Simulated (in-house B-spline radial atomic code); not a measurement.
Settings and results of a run for Ac IV (Ac3+). Level of theory: Dirac-Hartree-Fock, average of configuration, Fermi nucleus of rms radius 5.66974 fm, inside a hard spherical wall at 2.51 bohr; calculated with a B-spline radial code for spherical atoms.

Command:
```bash
python run_scf.py task.json out
```
Settings (nuclear radius in fm, mass in u):
```
Z                89
configuration    [Xe] 4f14 5d9 5f1 6s2 6p6
hamiltonian      dirac
method           hf
spin_polarised   False
nucleus          fermi
rms_radius       5.66974
atomic_mass      227.02775
speed_of_light   137.035999084
wall_radius      2.51
```

Output (hartree, bohr):
```
 radial grid: 58 intervals, B-splines of order 8, outer radius 2.51 bohr

 iter        energy (Eh)    residual
    1      -25752.398347    1.46e+00
    2      -25753.605559    1.15e-01
    3      -25753.716536    3.51e-02
    4      -25753.721281    1.50e-02
    5      -25753.721804    2.57e-03
    6      -25753.721844    7.19e-04
    7      -25753.721849    9.59e-05
    8      -25753.721849    7.22e-06
    9      -25753.721849    6.06e-07

 total energy                    -25753.72185
 kinetic                           30993.1059
 electron-nucleus                 -65977.1636
 electron-electron                  9230.3358

 first-order corrections (not in the total)
   Gaunt                            37.2529
   retardation                      -3.9390
   frequency dependence             -0.8525
   self-energy                      29.4056
   Uehling                          -6.9791
   Wichmann-Kroll                    0.3572

 orbital      occ     eigenvalue          <r>       <r^2>       <1/r>     <1/r^2>       r_max    small
 1s1/2      2.000     -3951.1975    0.0143323 0.000287326     115.579     35607.7    0.008619  1.18e-01
 2s1/2      2.000      -735.4287    0.0594304  0.00425383     29.0297     5495.63     0.05102  2.76e-02
 2p1/2      2.000      -707.3061    0.0483956  0.00295894     28.9397     1743.39     0.03678  2.77e-02
 2p3/2      4.000      -587.7335    0.0581765  0.00412512     21.9192     659.166     0.04529  2.37e-02
 3s1/2      2.000      -186.4088      0.15444   0.0274547     10.6087     1289.53      0.1437  9.45e-03
 3p1/2      2.000      -173.6944     0.145525   0.0248056     10.5041      422.31      0.1334  9.39e-03
 3p3/2      4.000      -146.0916     0.163111   0.0309437     8.66141     162.617      0.1503  8.24e-03
 3d3/2      4.000      -125.8595     0.141191   0.0234032     8.54306     91.8664      0.1161  8.09e-03
 3d5/2      6.000      -120.2116      0.14644   0.0250484     8.15793     82.0023      0.1207  7.80e-03
 4s1/2      2.000       -48.0231     0.337345    0.128529     4.52306     343.462      0.3208  3.35e-03
 4p1/2      2.000       -42.3148      0.33668    0.129043     4.41134     111.336      0.3175  3.25e-03
 4p3/2      4.000       -35.1602     0.370976    0.156365     3.79982     43.8683        0.35  2.84e-03
 4d3/2      4.000       -25.9631     0.370409    0.158214     3.60495     23.6124      0.3392  2.62e-03
 4d5/2      6.000       -24.6270     0.381161    0.167296     3.47077     21.0987       0.349  2.51e-03
 5s1/2      2.000       -10.9327     0.719131    0.577656     1.95216     81.4377      0.6772  9.98e-04
 5p1/2      2.000        -8.6802     0.753434    0.637287     1.84039     25.0923      0.7002  9.11e-04
 5p3/2      4.000        -7.0922      0.83014     0.77322     1.62003     10.0332       0.769  7.77e-04
 4f5/2      6.000       -12.5442     0.375631    0.165848     3.17863     12.3017      0.3009  2.15e-03
 4f7/2      8.000       -12.2123     0.381089    0.170557     3.12812     11.8762      0.3053  2.11e-03
 5d3/2      3.600        -3.7443     0.949358     1.02039     1.38641     4.59574      0.8467  5.92e-04
 5d5/2      5.400        -3.5129     0.977087     1.07914     1.33817     4.09836      0.8717  5.61e-04
 5f5/2      0.429        -0.2744      1.27014     1.79206    0.969624     1.56208       1.168  3.11e-04
 5f7/2      0.571        -0.2509      1.27956     1.81616    0.960338     1.52187       1.182  3.06e-04
 6s1/2      2.000        -2.0221       1.4339     2.23523    0.910684     19.9194       1.443  3.02e-04
 6p1/2      2.000        -1.1520      1.47985     2.38099    0.884675     6.74207       1.524  3.01e-04
 6p3/2      4.000        -0.6901      1.52688      2.5374    0.853957     3.27346       1.617  3.08e-04
```

Run time, properties included: 1.1 s on 1 thread of Arm Neoverse V1 (shared host).

For the Dirac Hamiltonian the kinetic term is c α·p + (β - 1)c².
